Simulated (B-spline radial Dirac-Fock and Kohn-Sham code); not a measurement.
# Two-hole binding energies of Ds¹⁷⁺

System: Ds¹⁷⁺ in the configuration [Rn] 5f7 (tabulated as the ground configuration, which this calculation does not bear out).

Model: ΔSCF Dirac-Fock with Breit, self-energy and vacuum polarisation, finite nucleus, configuration average. Program: a B-spline atomic structure program. U is the two-hole binding energy less the two single-hole energies, the effective repulsion of the holes after relaxation. Each two-hole energy is an average over J within one jj subconfiguration.

| holes | E(a) (eV) | E(b) (eV) | E(ab) (eV) | U (eV) |
| --- | --- | --- | --- | --- |
| 1s⁻¹ 2p3/2⁻¹ | 182076.7 | 26487.2 | 209148.6 | 584.7 |
| 2s⁻² | 37216.7 | 37216.7 | ? | ? |
| 2s⁻¹ 3p1/2⁻¹ | 37216.7 | 9792.2 | 47229.2 | 220.2 |
| 2p1/2⁻¹ 3s⁻¹ | 36140.8 | 10297.3 | 46647.0 | 208.9 |
| 2s⁻¹ 3p3/2⁻¹ | 37216.7 | 7451.7 | 44845.0 | 176.6 |
| 2p1/2⁻¹ 3p3/2⁻¹ | 36140.8 | 7451.7 | 43780.1 | 187.6 |
| 2s⁻¹ 3d5/2⁻¹ | 37216.7 | 6277.8 | 43679.2 | 184.7 |
| 2p1/2⁻¹ 3d5/2⁻¹ | 36140.8 | 6277.8 | 42607.0 | 188.4 |
| 2p3/2⁻¹ 3s⁻¹ | 26487.2 | 10297.3 | 36977.8 | 193.2 |
| 3p3/2⁻² | 7451.7 | 7451.7 | 15029.6 | 126.2 |
| 3d5/2⁻² | 6277.8 | 6277.8 | 12698.5 | 142.9 |
| 4f5/2⁻¹ 4f7/2⁻¹ | 1338.2 | 1306.7 | 2711.6 | 66.7 |
| 5p3/2⁻² | 805.6 | 805.6 | 1646.9 | 35.8 |
| 5d3/2⁻² | 640.3 | 640.3 | 1315.1 | 34.4 |

Question: Give the missing two-hole energy and U.

Answer: E(ab) = 74913.2 eV and U = 479.8 eV.
